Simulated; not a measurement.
Breaking the Be1–Br3 bond in BeBrCl (SMILES [Cl][Be][Br]) (multiplicity 1 held, fragments rigid). Energies count from the point at 1.957 Å.
Geometry at that point (charge 0, multiplicity 1):
```xyz
3

Be     0.0000     0.0000    -0.6760
Cl     0.0000     0.0000    -2.4787
Br     0.0000     0.0000     1.2812
```

R- and RO- levels are restricted; in cc, def2 and unpolarised 6-31G sets they are followed outwards from rest. Unrestricted levels (U-) break spin symmetry where that is lower. Active spaces are followed from a long bond inwards. Curves can end on different states.

Cores are frozen in the correlated methods. Filled d and f shells under p-block atoms count as core.

Codes used: unnamed code (Gaussian basis) for Hartree–Fock, density functionals and correlated methods.

```json
[
 {"level": "U-HF/def2-SVPD", "energy at R = 6.263 Å (kJ/mol)": "372.8"},
 {"level": "R-MP2/def2-SVPD", "energy at R = 6.263 Å (kJ/mol)": "552.2"},
 {"level": "R-SCS-MP2/def2-SVPD", "energy at R = 6.263 Å (kJ/mol)": "…"},
 {"level": "U-SCS-MP2/def2-SVPD", "energy at R = 6.263 Å (kJ/mol)": "450.8"},
 {"level": "R-CCSD/def2-SVPD", "energy at R = 6.263 Å (kJ/mol)": "505.4"},
 {"level": "U-CCSD(T)/def2-SVPD", "energy at R = 6.263 Å (kJ/mol)": "447.9"},
 {"level": "CASSCF(6,4)/def2-SVPD", "energy at R = 6.263 Å (kJ/mol)": "…"},
 {"level": "FIC-NEVPT4(SD) on CASSCF(6,4)/def2-SVPD", "energy at R = 6.263 Å (kJ/mol)": "446.4"},
 {"level": "FIC-MRCISD+Q on CASSCF(6,4)/def2-SVPD", "energy at R = 6.263 Å (kJ/mol)": "445.7"}
]
```

At this distance R-CCSD ends too high (505.4 kJ/mol, against 445.7 from FIC-MRCISD+Q), which is a failure of coupled cluster on a closed-shell reference and not the bond's true energy.

Task: What belongs in the gaps?

Result: 
- R-SCS-MP2/def2-SVPD, energy at R = 6.263 Å (kJ/mol): 531.6
- CASSCF(6,4)/def2-SVPD, energy at R = 6.263 Å (kJ/mol): 406.9

Doubts at one or more of the structures used: a spin-contaminated determinant (U-HF/def2-SVPD, U-SCS-MP2/def2-SVPD, U-CCSD(T)/def2-SVPD); a restricted determinant that unrestricted orbitals would lower (R-MP2/def2-SVPD, R-SCS-MP2/def2-SVPD, R-CCSD/def2-SVPD); other coupled-cluster roots lie near (R-CCSD/def2-SVPD); T1 above 0.05 (R-CCSD/def2-SVPD); active orbitals that take no part (CASSCF(6,4)/def2-SVPD, FIC-NEVPT4(SD) on CASSCF(6,4)/def2-SVPD, FIC-MRCISD+Q on CASSCF(6,4)/def2-SVPD).

The program is an electronic-structure code.
